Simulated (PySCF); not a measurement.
H6B2, singlet, geometry from GFN2-xTB. Base run: SVWN5/6-31G (PySCF).

Geometry (Å):
```xyz
8

B      0.9041     0.0001    -0.0013
B     -0.9041    -0.0001     0.0013
H     -0.0002     0.9505    -0.0099
H      1.5116     0.0107     1.0035
H      1.5087    -0.0103    -1.0078
H      0.0002    -0.9505     0.0099
H     -1.5087     0.0103     1.0078
H     -1.5116    -0.0107    -1.0035
```
All else is at PySCF's defaults.
Base energy -52.60746 Eh.

Each row names what was changed in the base input (with any setting that the change needs).

```json
[
 {"change": "base", "ΔE vs base (kcal/mol)": "0.000", "<S^2>": "0.000", "SCF cycles": "7", "outcome": "converged"},
 {"change": "charge = 1; multiplicity = 4", "ΔE vs base (kcal/mol)": "421.5", "<S^2>": "3.754", "SCF cycles": "8", "outcome": "converged"},
 {"change": "charge = 0; multiplicity = 3", "ΔE vs base (kcal/mol)": "127.8", "<S^2>": "2.002", "SCF cycles": "7", "outcome": "converged"},
 {"change": "reference = unrestricted", "ΔE vs base (kcal/mol)": "0.000", "<S^2>": "0.000", "SCF cycles": "7", "outcome": "converged"},
 {"change": "charge = -1; multiplicity = 2", "ΔE vs base (kcal/mol)": "28.39", "<S^2>": "0.752", "SCF cycles": "8", "outcome": "converged"},
 {"change": "charge = 1; multiplicity = 2", "ΔE vs base (kcal/mol)": "261.2", "<S^2>": "0.751", "SCF cycles": "7", "outcome": "converged"},
 {"change": "charge = 0; multiplicity = 5", "ΔE vs base (kcal/mol)": "-", "<S^2>": "-", "SCF cycles": "50", "outcome": "not converged"},
 {"change": "charge = 0; multiplicity = 3; reference = restricted open-shell", "ΔE vs base (kcal/mol)": "128.2", "<S^2>": "2.000", "SCF cycles": "7", "outcome": "converged"},
 {"change": "charge = 0; multiplicity = 5; reference = restricted open-shell", "ΔE vs base (kcal/mol)": "-", "<S^2>": "-", "SCF cycles": "50", "outcome": "not converged"},
 {"change": "charge = 1; multiplicity = 2; reference = restricted open-shell", "ΔE vs base (kcal/mol)": "261.5", "<S^2>": "0.750", "SCF cycles": "7", "outcome": "converged"},
 {"change": "charge = 1; multiplicity = 4; reference = restricted open-shell", "ΔE vs base (kcal/mol)": "-", "<S^2>": "-", "SCF cycles": "50", "outcome": "not converged"},
 {"change": "charge = 2; multiplicity = 1", "ΔE vs base (kcal/mol)": "714.4", "<S^2>": "0.000", "SCF cycles": "8", "outcome": "converged"}
]
```

Open shells are given as the SCF converged; they aren't shown to be the lowest states, and a large step between rows can be another state.

All states are at the same geometry, so the differences are vertical. Another spin state of an ion may lie lower. Anions depend strongly on diffuse functions, and one that lies above the neutral species isn't bound at this level. A row whose <S^2> is well above S(S+1) is a mixture of spin states.
